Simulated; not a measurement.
Cartesian coordinates (Å):
```xyz
8

B      0.7877    -0.7380     0.2754
C      0.2380     0.4769    -0.2584
B     -0.8771    -0.2854     0.2331
O      0.6253     1.6131    -0.8535
H      1.6986    -1.4461     0.5234
H     -2.0351    -0.4210     0.4235
H     -0.2906    -1.3607     0.6944
H     -0.1468     2.1612    -1.0380
```
Charge 0, multiplicity 1.

Method: the program with frozen-core CCSD(T)/cc-pVTZ // B3LYP-D3(BJ)/def2-TZVP.

* **HF energy**: -164.42532 Ha
* **MP2 correlation energy**: -0.60651 Ha

Estimate the CCSD correlation energy, the (T) correction, the total energy and the T1 diagnostic.


```
Item                             Value
-----------------------  -------------
CCSD correlation energy    -0.63034 Ha
(T) correction             -0.02821 Ha
CCSD(T) total energy     -165.08388 Ha
T1 diagnostic                    0.013
```
